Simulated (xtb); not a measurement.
C4F5, charge +1, singlet, from a rough starting geometry (a state made from the parent by changing its charge); GFN2-xTB in xtb.

Here is a job for xtb.
```
$ xtb mol.xyz --gfn 2 --chrg 1 --opt vtight --json

# file mol.xyz
9

F      2.76025832     0.77337583     0.24191063
C      1.85424271    -0.16217192     0.44710419
F      2.41576691    -1.07492733     1.24610984
C      0.60781577    -0.04940686     0.05625605
C     -0.54393306    -0.19696677    -0.58685381
F     -0.64121614    -0.79590235    -1.75117992
C     -1.80279490     0.30735750    -0.09051010
F     -2.87025920     0.28448331    -0.65520423
F     -1.85253445     0.87590063     1.09431271
```

Output, abridged:

```
   ID    Z sym.   atoms
    1    9 F      1, 3, 6, 8, 9
    2    6 C      2, 4, 5, 7

           -------------------------------------------------
          |                Calculation Setup                |
           -------------------------------------------------

           -------------------------------------------------
          |                 G F N 2 - x T B                 |
           -------------------------------------------------

          ...................................................
          :                      SETUP                      :
          :.................................................:
          :  # basis functions                  36          :
          :  # atomic orbitals                  36          :
          :  # shells                           18          :
          :  # electrons                        50          :
          :  max. iterations                   250          :
          :  Hamiltonian                  GFN2-xTB          :
          :  restarted?                      false          :
          :  GBSA solvation                  false          :
          :  PC potential                    false          :
          :  electronic temp.          300.0000000     K    :
          :  accuracy                    1.0000000          :
          :  -> integral cutoff          0.2500000E+02      :
          :  -> integral neglect         0.1000000E-07      :
          :  -> SCF convergence          0.1000000E-05 Eh   :
          :  -> wf. convergence          0.1000000E-03 e    :
          :  Broyden damping             0.4000000          :
          :  net charge                          1          :
          :  unpaired electrons                  0          :
          ...................................................

 iter      E             dE          RMSdq      gap      omega  full diag
   1    -31.6683363 -0.316683E+02  0.652E+00    2.82       0.0  T
   2    -31.6819608 -0.136244E-01  0.485E+00    0.91       1.0  T
   3    -31.7126743 -0.307135E-01  0.281E+00    1.75       1.0  T
   4    -31.7543824 -0.417081E-01  0.136E+00    1.12       1.0  T
   5    -31.7637281 -0.934577E-02  0.177E-01    1.17       1.0  T
   6    -31.7638329 -0.104778E-03  0.102E-01    1.24       1.0  T
   7    -31.7638848 -0.518770E-04  0.437E-02    1.22       1.0  T
   8    -31.7638845  0.303918E-06  0.970E-03    1.22       3.4  T
   9    -31.7638852 -0.695902E-06  0.364E-03    1.22       9.2  T
  10    -31.7638853 -0.674815E-07  0.129E-03    1.22      25.8  T
  11    -31.7638853 -0.183355E-08  0.299E-04    1.22     111.6  T
  12    -31.7638853 -0.131514E-09  0.655E-05    1.22     509.2  T

   *** convergence criteria satisfied after 12 iterations ***

         :::::::::::::::::::::::::::::::::::::::::::::::::::::
         ::                     SUMMARY                     ::
         :::::::::::::::::::::::::::::::::::::::::::::::::::::
         :: total energy             -31.551424240282 Eh    ::
         :: gradient norm              0.126986271971 Eh/a0 ::
         :: HOMO-LUMO gap              1.222278131820 eV    ::
         ::.................................................::
         :: SCC energy               -31.763882996806 Eh    ::
         :: -> isotropic ES            0.186091680720 Eh    ::
         :: -> anisotropic ES          0.008868515469 Eh    ::
         :: -> anisotropic XC         -0.019362507262 Eh    ::
         :: -> dispersion             -0.004703388813 Eh    ::
         :: repulsion energy           0.212458756525 Eh    ::
         :: add. restraining           0.000000000000 Eh    ::
         :: total charge               1.000000000000 e     ::
         :::::::::::::::::::::::::::::::::::::::::::::::::::::

      -----------------------------------------------------------
     |                   =====================                   |
     |                        A N C O P T                        |
     |                   =====================                   |
     |               Approximate Normal Coordinate               |
     |                Rational Function Optimizer                |
      -----------------------------------------------------------
      -----------------------------------------------------------
     |                   =====================                   |
     |                        A N C O P T                        |
     |                   =====================                   |
     |               Approximate Normal Coordinate               |
     |                Rational Function Optimizer                |
      -----------------------------------------------------------

          ...................................................
          :                      SETUP                      :
          :.................................................:
          :   optimization level         verytight          :
          :   max. optcycles                   200          :
          :   ANC micro-cycles                  20          :
          :   degrees of freedom                21          :
          :.................................................:
          :   RF solver                   davidson          :
          :   write xtbopt.log                true          :
          :   linear?                        false          :
          :   energy convergence         0.1000000E-06 Eh   :
          :   grad. convergence          0.2000000E-03 Eh/α :
          :   maxmium RF displ.          1.0000000          :
          :   Hlow (freq-cutoff)         0.1000000E-01      :
          :   Hmax (freq-cutoff)         5.0000000          :
          :   S6 in model hess.         20.0000000          :
          ...................................................

generating ANC from exact Hessian ...
Using Lindh-Hessian (1995)
 Shifting diagonal of input Hessian by    8.9386316206651814E-003
 Lowest  eigenvalues of input Hessian
[...]
 * total energy  :   -31.5588183 Eh     change       -0.5501786E-03 Eh
 * total energy  :   -31.5604249 Eh     change       -0.1606567E-02 Eh
 * total energy  :   -31.5609175 Eh     change       -0.4925611E-03 Eh
 * total energy  :   -31.5610004 Eh     change       -0.8295476E-04 Eh
 * total energy  :   -31.5610161 Eh     change       -0.1568477E-04 Eh
 * total energy  :   -31.5610294 Eh     change       -0.1324988E-04 Eh
 * total energy  :   -31.5610344 Eh     change       -0.4991332E-05 Eh
 * total energy  :   -31.5610366 Eh     change       -0.2268345E-05 Eh
 * total energy  :   -31.5610376 Eh     change       -0.9713076E-06 Eh
 * total energy  :   -31.5610387 Eh     change       -0.1119099E-05 Eh
 * total energy  :   -31.5610393 Eh     change       -0.5932957E-06 Eh
 * total energy  :   -31.5610395 Eh     change       -0.2020223E-06 Eh
 * total energy  :   -31.5610396 Eh     change       -0.5277549E-07 Eh
   *** GEOMETRY OPTIMIZATION CONVERGED AFTER 15 ITERATIONS ***
[...]
         :::::::::::::::::::::::::::::::::::::::::::::::::::::
         :: total energy             -31.561039559408 Eh    ::
         :: gradient norm              0.000082640254 Eh/a0 ::
         :: HOMO-LUMO gap              1.246436369498 eV    ::
         ::.................................................::
         :: SCC energy               -31.771334087442 Eh    ::
         :: -> isotropic ES            0.183421456571 Eh    ::
         :: -> anisotropic ES          0.009041732080 Eh    ::
         :: -> anisotropic XC         -0.020393570452 Eh    ::
         :: -> dispersion             -0.004728056812 Eh    ::
         :: repulsion energy           0.210294528034 Eh    ::
         :: add. restraining           0.000000000000 Eh    ::
         :: total charge               1.000000000000 e     ::
         :::::::::::::::::::::::::::::::::::::::::::::::::::::

           -------------------------------------------------
          |                Property Printout                |
           -------------------------------------------------

    * Orbital Energies and Occupations

         #    Occupation            Energy/Eh            Energy/eV
      -------------------------------------------------------------
         1        2.0000           -1.1722973             -31.8998
       ...           ...                  ...                  ...
        13        2.0000           -0.8348944             -22.7186
        14        2.0000           -0.8342272             -22.7005
        15        2.0000           -0.8309622             -22.6116
        16        2.0000           -0.8295351             -22.5728
        17        2.0000           -0.8207851             -22.3347
        18        2.0000           -0.8131723             -22.1275
        19        2.0000           -0.8076913             -21.9784
        20        2.0000           -0.7584074             -20.6373
        21        2.0000           -0.7543904             -20.5280
        22        2.0000           -0.7507947             -20.4302
        23        2.0000           -0.7395563             -20.1244
        24        2.0000           -0.7191631             -19.5694
        25        2.0000           -0.6918649             -18.8266 (HOMO)
        26                         -0.6460592             -17.5802 (LUMO)
        27                         -0.5043882             -13.7251
        28                         -0.4951115             -13.4727
        29                         -0.2385767              -6.4920
        30                         -0.1680651              -4.5733
        31                         -0.1016933              -2.7672
        32                         -0.0007419              -0.0202
        33                          0.0460952               1.2543
        34                          0.1056731               2.8755
        35                          0.1586273               4.3165
        36                          0.6250465              17.0084
      -------------------------------------------------------------
                  HL-Gap            0.0458057 Eh            1.2464 eV
             Fermi-level           -0.6689620 Eh          -18.2034 eV

     #   Z          covCN         q      C6AA      α(0)
     1   9 F        0.792    -0.042     9.728     3.684
     2   6 C        2.550     0.409    20.164     7.340
     3   9 F        0.792    -0.042     9.728     3.684
     4   6 C        1.985     0.027    30.356     8.898
     5   6 C        2.748     0.220    23.354     7.913
     6   9 F        0.790    -0.079    10.062     3.747
     7   6 C        2.565     0.421    19.970     7.305
     8   9 F        0.790     0.057     8.891     3.522
     9   9 F        0.790     0.030     9.113     3.566

 Mol. C6AA /au·bohr⁶  :       1182.084093
 Mol. C8AA /au·bohr⁸  :      27564.106267
 Mol. α(0) /au        :         49.659265

Wiberg/Mayer (AO) data.
largest (>0.10) Wiberg bond orders for each atom

 ---------------------------------------------------------------------------
     #   Z sym  total        # sym  WBO       # sym  WBO       # sym  WBO
 ---------------------------------------------------------------------------
     1   9 F    1.322 --     2 C    1.086     4 C    0.126
     2   6 C    3.886 --     4 C    1.665     1 F    1.086     3 F    1.086
     3   9 F    1.322 --     2 C    1.086     4 C    0.126
     4   6 C    3.825 --     2 C    1.665     5 C    1.545     1 F    0.126
                             3 F    0.126     7 C    0.122
     5   6 C    3.933 --     4 C    1.545     7 C    1.197     6 F    1.045
     6   9 F    1.245 --     5 C    1.045
     7   6 C    3.851 --     8 F    1.240     9 F    1.213     5 C    1.197
                             4 C    0.122
     8   9 F    1.490 --     7 C    1.240     9 F    0.112
     9   9 F    1.459 --     7 C    1.213     8 F    0.112
 ---------------------------------------------------------------------------

Topologies differ in total number of bonds
Writing topology from bond orders to xtbtopo.mol

molecular dipole:
                 x           y           z       tot (Debye)
 q only:       -0.862       0.270       0.213
   full:       -0.963       0.290       0.213       2.613
molecular quadrupole (traceless):
                xx          xy          yy          xz          yz          zz
 q only:       10.289      -2.364      -5.005       1.476      -0.273      -5.284
  q+dip:       11.542      -2.953      -4.996       0.739      -0.868      -6.545
   full:        9.519      -2.501      -3.495       0.091      -1.428      -6.023

optimized geometry written to: xtbopt.xyz

           -------------------------------------------------
          | TOTAL ENERGY              -31.561039559408 Eh   |
          | GRADIENT NORM               0.000082640254 Eh/α |
          | HOMO-LUMO GAP               1.246436369498 eV   |
           -------------------------------------------------

normal termination of xtb
```
